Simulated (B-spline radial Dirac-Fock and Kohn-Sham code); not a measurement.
How the binding energies of Fr⁸⁰⁺ add up

System: the Fr⁸⁰⁺ ion, configuration 1s2 2s2 2p3; nuclear rms radius 5.6951 fm (A = 223).

Calculated with a radial atomic solver, using Dirac-Fock energy differences between relaxed states, corrected for Breit and QED terms. The model has no electron correlation. Energies are counted from the vacuum level.

All terms are in eV, carry their sign (relaxation lowers the binding energy) and add up to the binding energy; ⟨r⟩ is the mean radius of the orbital in the initial state.

```tsv
subshell	−ε (Koopmans)	relaxation	Breit	QED	binding energy	⟨r⟩ (bohr)
K (1s)	111341.8	-16.69	-339.78	-212.32	110773.0	0.015
L1 (2s)	27159.8	-1.70	-39.83	-36.25	27082.0	0.060
L2,3 (2p)	24671.0	-2.00	-41.41	-4.57	24623.0	0.057
```

For the deepest level, K (1s), the Breit terms make up -0.307 % of the binding energy, QED -0.192 % and orbital relaxation -0.015 %.

Going to the tabulated ground configuration of the next ion removes an electron from L2,3 (2p), computed at 24623.0 eV. NIST lists 23570 ± 150 eV as the ionisation energy of this species (theoretical), -1053.04 eV from the computed value. Where a p, d or f shell is open in either ion the computed value averages over both j values and all terms, while the table refers to the lowest levels; that difference holds spin-orbit splitting (largest in heavy or highly charged ions), term energies where several electrons share open shells, and correlation, and it can reach 10 % or more.
